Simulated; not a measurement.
System: C3H8BO, charge -1, multiplicity 1. It need not be the lowest isomer of its formula. Whether it binds its extra electron was not tested at this geometry. 
Coordinates optimised at B3LYP-D3(BJ)/def2-TZVP:
```xyz
13

C     -0.3757     1.5901    -0.1069
B     -0.4858     0.1364    -0.0619
C     -1.8626    -0.6883    -0.1892
O      0.6249    -0.7716     0.1033
C      1.8990    -0.2260     0.2298
H     -1.2537     2.2226    -0.2342
H      0.5506     2.1570    -0.0218
H     -2.7247    -0.0258    -0.3158
H     -1.8459    -1.3790    -1.0440
H     -2.0485    -1.3097     0.6981
H      2.1828     0.3707    -0.6513
H      1.9788     0.4404     1.1029
H      2.6271    -1.0400     0.3468
```
Charge -1, spin multiplicity 1.

Basis-set convergence of Hartree-Fock and CCSD(T) correlation energies (hartree) with the program. Correlated levels leave the core frozen unless marked. Spin-orbit coupling is left out. Non-relativistic. This anion needs diffuse functions, which these sets lack.

```
basis    functions       E(HF)  E(corr, CCSD(T))
-------  ---------  ----------  ----------------
cc-pVDZ        110  -217.82050          -0.79383
cc-pVTZ        262  -217.89440          -0.96837
cc-pVQZ        515  (withheld)        (withheld)
```

**Question.** Complete the blanks.

**Answer.** 
- cc-pVQZ, E(HF): -217.91209
- cc-pVQZ, E(corr, CCSD(T)): -1.02164
